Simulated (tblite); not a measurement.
Species: BBrF2H3P.
Bonds: B1–P2, P2–F3, P2–F4, P2–Br5. Hydrogens: H6, H7, H8 on B1.

Computed with GFN2-xTB (tblite), gas phase: L-BFGS steps from a force-field or distance-geometry start until the largest atomic force falls under 0.01 eV/Å.

At the end of the run (lengths in Å): P2–F3 1.596, P2–F4 1.596, B1–P2 1.892, P2–Br5 2.190, B1–H8 1.185, B1–H7 1.180, B1–H6 1.180, B1–P2–Br5 128.9°, F3–P2–F4 93.4°, F3–P2–Br5 98.6°, B1–P2–F3 115.3°, H6–B1–P2–F3 -66°.

**Question.** These geometries were met on the way; a selection of coordinates is given. Order them by energy above the end point, lowest first.
A. P2–F3 1.597, P2–F4 1.618, B1–P2 1.815, P2–Br5 2.265, B1–H8 1.143, B1–H7 1.158, B1–H6 1.169, B1–P2–Br5 115.4°, F3–P2–F4 97.5°, F3–P2–Br5 100.0°, B1–P2–F3 120.6°, H6–B1–P2–F3 -61°
B. P2–F3 1.596, P2–F4 1.588, B1–P2 1.864, P2–Br5 2.166, B1–H8 1.181, B1–H7 1.181, B1–H6 1.177, B1–P2–Br5 117.8°, F3–P2–F4 93.8°, F3–P2–Br5 100.5°, B1–P2–F3 119.6°, H6–B1–P2–F3 -64°
C. P2–F3 1.599, P2–F4 1.603, B1–P2 1.886, P2–Br5 2.182, B1–H8 1.182, B1–H7 1.186, B1–H6 1.188, B1–P2–Br5 119.9°, F3–P2–F4 92.4°, F3–P2–Br5 99.5°, B1–P2–F3 120.3°, H6–B1–P2–F3 -65°
D. P2–F3 1.600, P2–F4 1.610, B1–P2 1.865, P2–Br5 2.170, B1–H8 1.181, B1–H7 1.189, B1–H6 1.194, B1–P2–Br5 119.1°, F3–P2–F4 92.9°, F3–P2–Br5 100.3°, B1–P2–F3 120.0°, H6–B1–P2–F3 -65°
E. P2–F3 1.692, P2–F4 1.677, B1–P2 1.882, P2–Br5 2.225, B1–H8 1.200, B1–H7 1.197, B1–H6 1.190, B1–P2–Br5 109.5°, F3–P2–F4 109.5°, F3–P2–Br5 108.7°, B1–P2–F3 109.4°, H6–B1–P2–F3 -60°

**Answer.** C (0.017 eV), D (0.029 eV), B (0.050 eV), A (0.180 eV), E (0.886 eV).

| step | E above end (eV) | rms distance from the end, all atoms (Å) | largest force (eV/Å) | rms shift of all bonds from the end (Å) |
| --- | --- | --- | --- | --- |
| 9 | 0.017 | 0.120 | 0.132 | 0.006 |
| 7 | 0.029 | 0.129 | 0.344 | 0.015 |
| 4 | 0.050 | 0.140 | 0.304 | 0.015 |
| 2 | 0.180 | 0.152 | 1.669 | 0.045 |
| 0 | 0.886 | 0.217 | 2.169 | 0.050 |

Rows stand in the order of the answer.
